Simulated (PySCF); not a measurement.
Be(SH)(GeH3) (BeGeH4S), SMILES [SH][Be][GeH3]. Heavy atoms are numbered as in [Be:1]([SH:2])[GeH3:4]. Hydrogens are named by the atom that carries them.

Geometry optimised at PBE-D3(BJ)/def2-TZVP. The values are those of a single conformer.

Calculation: CAM-B3LYP/def2-TZVPD (PySCF).

Mulliken values depend strongly on the basis, most of all with diffuse functions as here. Atomic charges (e), one atom of each kind:

```tsv
atom	IAO	meta-Löwdin	Mulliken
Be1	1.28	1.09	-0.01
S2 (SH)	-0.83	-0.73	-0.13
H on S2	0.10	0.10	0.12
Ge4 (GeH3)	-0.32	-0.32	0.03
H on Ge4	-0.08	-0.05	0.00
```
